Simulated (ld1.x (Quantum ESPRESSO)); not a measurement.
**Scattering properties, ultrasoft potential for phosphorus (P)**

ld1.x (Quantum ESPRESSO) 7.5 input, shortened:

```
&input
   title='P', zed=15., rel=1, dft='PBE', iswitch=3,
   config='[Ne] 3s2 3p3'
 /
 &inputp
   pseudotype=3, tm=.true., lloc=-1, rcloc=1.05,
   nlcc=.true.,
   which_augfun='PSQ', rmatch_augfun_nc=.true.
 /
4
3S  1  0   2.00   0.00  1.00  1.30  0.0
3S  1  0   0.00   0.20  1.00  1.30  0.0
3P  2  1   3.00   0.00  1.65  1.80  0.0
3P  2  1   0.00   2.45  1.65  1.80  0.0
 &test
   configts(1)='3s2 3p3'
 /
```

The phase is arctan(r·u′/u) with u = r·R(r), unwrapped; energies in Ry, scanned from -3 to 5 Ry. A pole is an energy at which the radial function vanishes at the test radius. The pseudo phase is shifted by a multiple of π to meet the all-electron one at the reference energy, and phase errors are pseudo minus all-electron; the curves can meet again beyond the range given. Levels narrower than the energy grid can be missing from the lists of poles.

Problem. For each channel, where are the poles, and over which energies does the pseudopotential scatter like the atom?

Solution.

```tsv
channel	radius (bohr)	reference energy (Ry)	poles, all-electron	poles, pseudo	unbroken range about the reference energy with phases within 0.05 rad	phase error 1 Ry above the reference energy (rad)
s	1.96	-1.03	1.43	1.43	the whole range	+0.000
p	1.96	-0.40	2.50	2.50	the whole range	-0.000
```

Note: ghost state, extra bound levels that the all-electron valence spectrum of the same l lacks: s at -110.8 eV. A true bound ghost makes a file unfit for plane-wave use.

Phases in the p channel:

```json
{"E (Ry)": "-3.00", "all-electron": "1.199", "pseudo": "1.198"}
{"E (Ry)": "-2.52", "all-electron": "1.145", "pseudo": "1.144"}
{"E (Ry)": "-2.04", "all-electron": "1.064", "pseudo": "1.063"}
{"E (Ry)": "-1.56", "all-electron": "0.929", "pseudo": "0.929"}
{"E (Ry)": "-1.08", "all-electron": "0.674", "pseudo": "0.674"}
{"E (Ry)": "-0.60", "all-electron": "0.143", "pseudo": "0.143"}
{"E (Ry)": "-0.12", "all-electron": "-0.601", "pseudo": "-0.601"}
{"E (Ry)": "0.36", "all-electron": "-1.064", "pseudo": "-1.064"}
{"E (Ry)": "0.84", "all-electron": "-1.289", "pseudo": "-1.289"}
{"E (Ry)": "1.32", "all-electron": "-1.413", "pseudo": "-1.413"}
{"E (Ry)": "1.80", "all-electron": "-1.492", "pseudo": "-1.492"}
{"E (Ry)": "2.28", "all-electron": "-1.549", "pseudo": "-1.549"}
{"E (Ry)": "2.76", "all-electron": "-1.595", "pseudo": "-1.595"}
{"E (Ry)": "3.24", "all-electron": "-1.634", "pseudo": "-1.634"}
{"E (Ry)": "3.72", "all-electron": "-1.670", "pseudo": "-1.670"}
{"E (Ry)": "4.20", "all-electron": "-1.707", "pseudo": "-1.708"}
{"E (Ry)": "4.68", "all-electron": "-1.746", "pseudo": "-1.748"}
```

Time and hardware: the run behind this took 0.74 s (wall time) on one thread (processor not recorded).
